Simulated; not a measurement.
The gradient vanishes at this geometry of TaH5 (point group D5h).

```xyz
6

Ta     0.0000     0.0000     0.0000
H      1.8066     0.0004     0.0000
H      0.5586     1.7180     0.0000
H     -1.4616     1.0618     0.0000
H     -1.4614    -1.0620     0.0000
H      0.5579    -1.7183     0.0000
```
Charge 0, spin multiplicity 1.

### Question
A frequency calculation with PBE0-D3(BJ)/def2-TZVP with def2 ECPs, restricted as run follows. What does it show?

### Answer
Saddle of order 3, 1335i, 1335i, 1244i cm⁻¹. Vibrational wavenumbers (cm⁻¹): 1335i, 1335i, 1244i, 619, 619, 918 (the lowest ones). The lowest imaginary mode moves mainly H4, H5, H3, H6. Stepping along it and relaxing lowers the energy by 78.6 kcal/mol: the bonds are kept, in a shape that is five-coordinate with largest angles of 124° and 124° (that point against this one: H–Ta 1.75/1.79 against 1.81 Å; sorted bond angles differing by up to 46°), and the point group is then C4v (minimum). The finite-difference Hessian keeps the D3 coordination weights fixed. Spin–orbit coupling is left out, which matters for heavy atoms.
